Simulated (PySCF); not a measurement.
PySCF input:

```python
from pyscf import gto, scf, dft

mol = gto.M(
    atom='''
    Sn    0.00000000   -0.00000000   -0.00000000
    F    -1.55442281   -1.00239212    0.08359758
    F    -0.03709134    1.70788861   -0.71396746
    F     1.59151415   -0.70549649    0.63036988
    ''',
    basis='def2-tzvpd',
    ecp='def2-tzvp',
    charge=1,
    spin=0,
    verbose=4,
)

mf = dft.RKS(mol, xc='m062x').density_fit(auxbasis='def2-universal-jkfit')
mf.grids.level = 4
mf.conv_tol = 1e-9
mf.max_cycle = 100
mf.max_memory = 1500
mf.kernel()
if not mf.converged:
    mf = mf.newton()
    mf.kernel(mf.make_rdm1())
mf.analyze()
```

Q: Predict the final energy.

A: -513.50201 Eh (M06-2X/def2-TZVPD).
